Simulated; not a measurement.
Values are calculated unless marked as measured or tabulated.
Md70+, configuration [Ar] 3d10 4s2 4p1 (the NIST ground configuration). Code: a radial shooting solver on a logarithmic mesh with Libxc functionals. Model: scalar-relativistic Kohn-Sham, r2SCAN, spin-polarised, spherical densities, finite nucleus; open shells are filled with parallel spins first (spin-orbit coupling, left out, can overturn this in heavy ions); meta-GGA in the generalised Kohn-Sham scheme; Fermi nuclear charge, rms radius 5.89 fm (estimated from 0.836 A^(1/3) + 0.57 fm). Some entries of the table are withheld. Estimate them.

| orbital | occ. | eigenvalue (eV) | <1/r> (bohr^-1) |
|---|---|---|---|
| 1s up | 1 | -151104.2 | 146.8 |
| 1s down | 1 | -151101.4 | 146.8 |
| 2s up | 1 | -33100.29 | 34.76 |
| 2s down | 1 | -33099.52 | 34.75 |
| 2p up | 3 | -27412.20 | 27.33 |
| 2p down | 3 | -27410.49 | 27.33 |
| 3s up | 1 | -11831.23 | 12.91 |
| 3s down | 1 | -11829.62 | 12.91 |
| 3p up | 3 | -10256.13 | 10.88 |
| 3p down | 3 | -10254.24 | 10.88 |
| 3d up | 5 | -9135.306 | 9.955 |
| 3d down | 5 | -9133.264 | 9.956 |
| 4s up | 1 | (1) | 6.299 |
| 4s down | 1 | (2) | 6.309 |
| 4p up | 1 | -5252.528 | 5.549 |
| 4p down | 0 | -5237.837 | 5.556 |

Answer. 
(1) 4s up eigenvalue (eV): -5844.286
(2) 4s down eigenvalue (eV): -5830.338

The calculation behind this took 0.2 s of wall time on one thread (processor not recorded).
